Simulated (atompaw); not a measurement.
# Cutoff test, fermium (Fm), PAW (atompaw)

- Element: Fm (Z = 100)
- Generator: atompaw 4.2.0.5
- Type: PAW
- Functional: PBE
- Relativity: scalar-relativistic
- Frozen core: [Xe] 4f14 5d10 5f11
- Valence charge: 11
- Reference configuration: 6s2 6p6 6d0 7s0 7p0 (charge +3)
- Partial waves: 6s (bound): rc 1.55 bohr; 7s (bound, empty): rc 1.70 bohr; 6p (bound): rc 2.80 bohr; 7p (bound, empty): rc 2.45 bohr; 6d (bound, empty): rc 2.85 bohr; 6d channel at -0.1 Ry: rc 2.85 bohr
- Local potential: bessel scheme, radius 1.90 bohr
- Core correction: smooth core density matched at 1.90 bohr
- Augmentation charge: sinc compensation charge, radius 2.70 bohr; PAW radius 2.85 bohr; waves and projectors: custom polynom vanderbiltortho

The pseudo-atom Hamiltonian at the reference potential is diagonalised in spherical Bessel functions j_l(qr) that vanish at 20 bohr, with q² up to the cutoff. All-electron valence levels (Ry): 6s -6.5818, 7s -1.8069, 6p -3.9001, 7p -1.2599, 6d -1.7290.

**Question.** How do the lowest levels (Ry) of each channel move with the cutoff, and are there ghosts?

**Answer.**

```
cutoff (Ry)     s #1     s #2     s #3     p #1     p #2     p #3     d #1     d #2     f #1     f #2  Σ f·Δε (mRy)
          8  -6.5423  -1.7846  -0.8017  -3.8921  -1.2491  -0.6205  -1.7165  -0.7345  -0.7063  -0.4174         126.5
         10  -6.5654  -1.7999  -0.8075  -3.8986  -1.2571  -0.6248  -1.7273  -0.7375  -0.7122  -0.4203          41.4
         12  -6.5691  -1.8052  -0.8095  -3.8989  -1.2593  -0.6270  -1.7284  -0.7377  -0.7157  -0.4220          32.3
         15  -6.5693  -1.8064  -0.8099  -3.8996  -1.2597  -0.6302  -1.7284  -0.7377  -0.7180  -0.4232          27.9
         18  -6.5733  -1.8065  -0.8100  -3.8999  -1.2597  -0.6386  -1.7288  -0.7379  -0.7184  -0.4234          17.9
         21  -6.5771  -1.8066  -0.8100  -3.9000  -1.2598  -0.7033  -1.7290  -0.7379  -0.7185  -0.4234           9.8
         30  -6.5813  -1.8069  -0.8101  -3.9000  -1.2599  -0.7677  -1.7290  -0.7379  -0.7186  -0.4234           1.2
         35  -6.5814  -1.8069  -0.8101  -3.9000  -1.2599  -0.7720  -1.7290  -0.7379  -0.7186  -0.4234           1.0
         40  -6.5815  -1.8069  -0.8101  -3.9001  -1.2599  -0.7738  -1.7290  -0.7379  -0.7186  -0.4234           0.7
         45  -6.5816  -1.8069  -0.8101  -3.9001  -1.2599  -0.7741  -1.7290  -0.7379  -0.7186  -0.4234           0.5
         50  -6.5818  -1.8069  -0.8101  -3.9001  -1.2599  -0.7744  -1.7290  -0.7379  -0.7186  -0.4234           0.2
        400  -6.5819  -1.8069  -0.8101  -3.9001  -1.2599  -0.7755  -1.7290  -0.7379  -0.7186  -0.4234           0.0
```

Result: ghost state, extra bound levels that the all-electron valence spectrum of the same l lacks: p at -10.6 eV (a true bound ghost makes a file unfit for plane-wave use); 10 mRy is reached at 21 Ry and 1 mRy at 40 Ry.

Run time: the atompaw run behind this took 8.9 s of wall time on one thread (processor not recorded).
